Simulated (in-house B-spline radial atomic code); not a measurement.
Inner levels of rutherfordium as electrons are removed. A shift is the extra binding of the orbital against the neutral atom ([Rn] 5f14 6d3/2(2) 7s2). The density at the nucleus is averaged over the nuclear charge. Computed with a B-spline radial code for spherical atoms: Dirac-Hartree-Fock, jj configuration that fills j = l - 1/2 first, finite nuclei.

A number in brackets counts the electrons of a j subshell.

```tsv
ion	configuration	shift of 4s1/2 (eV)	shift of 2p3/2 (eV)	shift of 2s1/2 (eV)	radius of 4s1/2 (bohr)	radius of 2p3/2 (bohr)	radius of 2s1/2 (bohr)	Σ<r²> (bohr²)	change of density at nucleus (bohr⁻³)
Rf59+	[Kr] 4d3/2(4) 4d5/2(5)	2845.52	3235.22	3236.11	0.24678	0.048636	0.046231	1.6579	-21999.2
Rf60+	[Kr] 4d3/2(4) 4d5/2(4)	2932.09	3352	3353.99	0.24608	0.048628	0.046226	1.5646	-19333.4
Rf61+	[Kr] 4d3/2(4) 4d5/2(3)	3019.22	3469.88	3473.01	0.24539	0.048619	0.046222	1.4729	-16625.6
Rf62+	[Kr] 4d3/2(4) 4d5/2(2)	3106.92	3588.88	3593.17	0.2447	0.04861	0.046217	1.3829	-13875.6
Rf63+	[Kr] 4d3/2(4) 4d5/2(1)	3195.17	3708.99	3714.46	0.24401	0.048601	0.046212	1.2945	-11083.9
Rf64+	[Kr] 4d3/2(4)	3283.99	3830.21	3836.89	0.24332	0.048592	0.046207	1.2076	-8249.9
Rf65+	[Kr] 4d3/2(3)	3374.76	3958.36	3964.83	0.2426	0.048582	0.046201	1.1263	-5080
Rf66+	[Kr] 4d3/2(2)	3466.09	4087.7	4093.96	0.24189	0.048572	0.046195	1.0465	-1863.2
Rf67+	[Kr] 4d3/2(1)	3558.01	4218.23	4224.28	0.24117	0.048561	0.046188	0.96805	1399.7
Rf68+	[Ar] 3d10 4s2 4p6	3650.49	4349.96	4355.79	0.24046	0.048551	0.046181	0.89098	4709.6
Rf69+	[Ar] 3d10 4s2 4p1/2(2) 4p3/2(3)	3735.45	4474.71	4482.15	0.23977	0.048543	0.046174	0.80831	8471.6
Rf70+	[Ar] 3d10 4s2 4p1/2(2) 4p3/2(2)	3820.84	4600.37	4609.44	0.23908	0.048533	0.046166	0.72677	12278.2
Rf71+	[Ar] 3d10 4s2 4p1/2(2) 4p3/2(1)	3906.66	4726.93	4737.66	0.23839	0.048524	0.046158	0.64633	16129.1
Rf72+	[Ar] 3d10 4s2 4p1/2(2)	3992.89	4854.38	4866.79	0.2377	0.048514	0.04615	0.56699	20024.9
Rf73+	[Ar] 3d10 4s2 4p1/2(1)	4084.5	4998.12	5011.37	0.23702	0.048497	0.046137	0.50355	7263.2
Rf74+	[Ar] 3d10 4s2	4176.58	5142.92	5157.02	0.23633	0.048479	0.046125	0.44101	-5764
Rf75+	[Ar] 3d10 4s1	4279.19	5282.38	5295.01	0.2355	0.048466	0.046121	0.37671	-99457.1
```

Cost: 18 timed runs behind this took 0.3 to 1.7 s of wall time each (median 0.51 s), on one thread (processor not recorded).
